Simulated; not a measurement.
Initial-state core-level shifts of neutral seaborgium when its valence configuration changes from [Rn] 5f14 6d4 7s2. Calculated with a radial shooting solver on a logarithmic mesh with Libxc functionals: Dirac Kohn-Sham, PBE, spin-unpolarised, spherical densities, finite nucleus; open shells fill j = l - 1/2 first; Fermi nuclear charge, rms radius 5.97 fm (estimated from 0.836 A^(1/3) + 0.57 fm). Shifts are changes of the shell-averaged eigenvalues in eV (positive: less bound); the change of the density at the nucleus, which sets a Mossbauer isomer shift, is in e/bohr^3, on a base of 2.053e+07.

[
 {"valence": "5f14 6d4 7s1 7p1", "1s": "-1.225", "3p": "-1.211", "5s": "-1.214", "6s": "-1.209", "density at nucleus": "-575"},
 {"valence": "5f14 6d4.5 7s1.5", "1s": "+0.383", "3p": "+0.431", "5s": "+0.432", "6s": "+0.454", "density at nucleus": "-357"},
 {"valence": "5f13 6d5 7s2", "1s": "-6.697", "3p": "-7.685", "5s": "-7.279", "6s": "-4.169", "density at nucleus": "+553"},
 {"valence": "5f14 6d4.5 7s0.5 7p1", "1s": "-0.804", "3p": "-0.740", "5s": "-0.742", "6s": "-0.715", "density at nucleus": "-938"},
 {"valence": "5f13 6d4 7s2 7p1", "1s": "-9.070", "3p": "-10.158", "5s": "-9.748", "6s": "-6.655", "density at nucleus": "+774"},
 {"valence": "5f13.5 6d4.5 7s2", "1s": "-3.331", "3p": "-3.815", "5s": "-3.626", "6s": "-2.102", "density at nucleus": "+275"},
 {"valence": "5f14 6d4 7s1.5 7p0.5", "1s": "-0.626", "3p": "-0.619", "5s": "-0.620", "6s": "-0.618", "density at nucleus": "-281"},
 {"valence": "5f12 6d4 7s2 7p2", "1s": "-18.673", "3p": "-20.960", "5s": "-20.009", "6s": "-13.528", "density at nucleus": "+1637"},
 {"valence": "5f14 6d6", "1s": "+1.257", "3p": "+1.441", "5s": "+1.448", "6s": "+1.539", "density at nucleus": "-1353"}
]

Timing: 10 timed runs behind this took 0.2 to 0.23 s of wall time each (median 0.21 s), on one thread of Arm Neoverse V2. The hosts were shared with other jobs.
